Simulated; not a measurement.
Worked example: the barrier

An elementary step of CH₅BOS, closed shell (CH₅BOS ([CH3][B]([OH])[SH]) → CH₃BO ([CH3][B][O]) + H₂S; bonds formed: S2–H4; bonds broken: B1–S2, O3–H4). “Start” is the structure reached by relaxing down from the saddle towards the reactants; PBE0-D4/def2-TZVP structures. The saddle:

| atom | x (Å) | y (Å) | z (Å) |
| --- | --- | --- | --- |
| B1 | -0.1697 | 0.3435 | -0.3991 |
| S2 | -1.6182 | -1.1755 | 0.4379 |
| O3 | -1.0625 | 1.0735 | -0.9250 |
| H4 | -1.8781 | 0.1079 | -0.3811 |
| C5 | 1.3292 | 0.0936 | -0.1360 |
| H6 | -1.7037 | -0.5220 | 1.6084 |
| H7 | 1.6346 | -0.8727 | -0.5440 |
| H8 | 1.9307 | 0.8809 | -0.5974 |
| H9 | 1.5379 | 0.0711 | 0.9360 |

Program: an electronic-structure code. Basis: def2-TZVPP and def2-QZVPP. Cores are frozen in the correlated methods.

Energies in eV:

| quantity | saddle | start |
| --- | --- | --- |
| Hartree–Fock, triple zeta (X = 3) | -14637.77505 | -14640.42275 |
| Hartree–Fock, quadruple zeta (X = 4) | -14638.26177 | -14640.90736 |
| MP2 correlation, X = 3 | -19.54976 | -18.91812 |
| MP2 correlation, X = 4 | -20.99266 | -20.36051 |
| CCSD(T) correlation, X = 3 | -21.32651 | -20.77020 |

Problem. Work out the barrier at the basis limit: extrapolate Hartree–Fock as E(X) = E∞ + A exp(−7.88 √X) and the MP2 correlation as E(X) = E∞ + B X^−2.97 (the exponents that Neese and Valeev fitted for def2-TZVPP and QZVPP), then add CCSD(T) − MP2 in triple zeta.

Solution. Each step is linear, so take the differences first (saddle − start): Hartree–Fock 2.64770 (X = 3) and 2.64559 (X = 4); MP2 correlation -0.63164 and -0.63215; CCSD(T) correlation -0.55631.
Two points give E∞ = E(4) + w [E(4) − E(3)], with w = 1/(exp(7.88 (2 − √3)) − 1) = 0.1377 for Hartree–Fock and w = 1/((4/3)^2.97 − 1) = 0.7407 for the correlation.
Hartree–Fock: 2.64559 + 0.1377 × (-0.00211) = 2.6453 eV.
MP2 correlation: -0.63215 + 0.7407 × (-0.00051) = -0.6325 eV.
CCSD(T) − MP2: -0.55631 − (-0.63164) = 0.0753 eV.
Sum: 2.6453 + (-0.6325) + 0.0753 = 2.0881 eV, or 48.15 kcal/mol. Plain CCSD(T) in triple zeta gives 2.0914 eV, so the larger basis shifts the result by -0.0033 eV.

The T1 diagnostic stays at or below 0.016.

Labels in which every atom is bracketed show which atoms are joined, not bond orders.

For scale, one of the runs: CCSD(T)/def2-TZVPP, 205 basis functions, launched by `dft run in.yaml --threads 4 --pin off --events-out ev --progress --plain --max-ram 9574MiB`. Hardware: 4 CPU threads of an Arm Neoverse V2, shared host. Wall time 40 s; peak host memory 2.7 GiB.
